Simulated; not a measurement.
The gradient vanishes at this geometry of C2H6Ge (drawn as C=[CH][GeH3]).

```xyz
9

C      1.5462    -0.1773    -0.3209
C      0.5508     0.0827     0.5175
Ge    -1.3267     0.0900     0.0067
H      1.3783    -0.4084    -1.3694
H      2.5838    -0.1717     0.0023
H      0.7890     0.3067     1.5548
H     -1.7438    -1.2871    -0.5384
H     -1.5856     1.1422    -1.0857
H     -2.1920     0.4229     1.2331
```
Charge 0, spin multiplicity 1.

Q: A frequency calculation with PBE0/def2-TZVP, restricted follows. What does it show?

A: First-order saddle, 126i cm⁻¹. Modes (cm⁻¹): 126i, 253, 434, 538, 633, 634, 839, 883, 885, 991, 1025, 1041, 1288, 1440, 1676, 2147, 2149, 2159, 3129, 3155, 3210. The lowest imaginary mode moves mainly H9, H8, H7, H6, H4. Stepping along it and relaxing lowers the energy by 1.17 kcal/mol: the bonds are kept (that point against this one: another conformation, C–C–Ge–H torsions 0/120° against 60/180°), and the point group is then Cs (minimum).
